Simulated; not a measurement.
cis-Ni(CN)2(CO)2 (NiC4N2O2) was relaxed with PBE0-D4 (def2-SVP) in these states: neutral singlet, neutral triplet. The geometries follow in no particular order.

A:

| atom | x (Å) | y (Å) | z (Å) |
| --- | --- | --- | --- |
| Ni1 | 0.0877 | 0.0704 | 0.0331 |
| C2 | -0.3499 | -0.9319 | -1.4468 |
| N3 | -0.5475 | -1.5359 | -2.4203 |
| C4 | -1.4905 | -0.5449 | 0.7521 |
| N5 | -2.4682 | -0.8840 | 1.2820 |
| C6 | 0.2987 | 0.9781 | 1.6050 |
| O7 | 0.3763 | 1.5141 | 2.5922 |
| C8 | 1.5927 | 0.5397 | -0.8911 |
| O9 | 2.5007 | 0.7944 | -1.5062 |

B:

```xyz
9

Ni   -0.091    0.053   -0.500
C    -2.017    0.266   -0.529
N    -3.174    0.390   -0.504
C     1.695   -0.080   -1.242
N     2.782   -0.163   -1.647
C     0.313    1.423    0.918
O     0.533    2.265    1.626
C    -0.025   -1.590    0.662
O    -0.015   -2.565    1.217
```

Question: Judge from the bond lengths which geometry belongs to which state (an estimate).

Answer: A is the neutral singlet (Ni1–C8 1.827 Å, Ni1–C6 1.827 Å, Ni1–C2 1.840 Å); B is the neutral triplet (Ni1–C8 2.013 Å, Ni1–C6 2.013 Å, Ni1–C2 1.938 Å).

The name describes the singlet; other states may take another shape.

Cost: of two timed runs behind this (PBE0-D4/def2-SVP relaxation; inputs of 9 atoms), the shorter took 27 s of wall time and the longer 3 min, on 4 threads of Arm Neoverse N1. Launch command: `dft run in.yaml --threads 4 --pin off --events-out ev --progress --plain --max-ram 8704MiB`. The hosts were shared with other jobs. The program was a development build.
